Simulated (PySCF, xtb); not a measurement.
hexafluoro-2-butyne (C₄F₆), SMILES C(C#CC(F)(F)F)(F)(F)F.

GFN2-xTB (xtb) at its own geometry gives an orbital gap of 6.53 eV and a dipole moment of 0.00 D.

The structure is a stationary point at PBE-D3(BJ)/def2-SVP.

Question: What does PBE0/def2-SVP (PySCF) give? (The exact figures need the calculation; the answer reports its results.)

Answer: gap 8.61 eV (levels -9.94 and -1.34 eV), dipole 0.00 D.
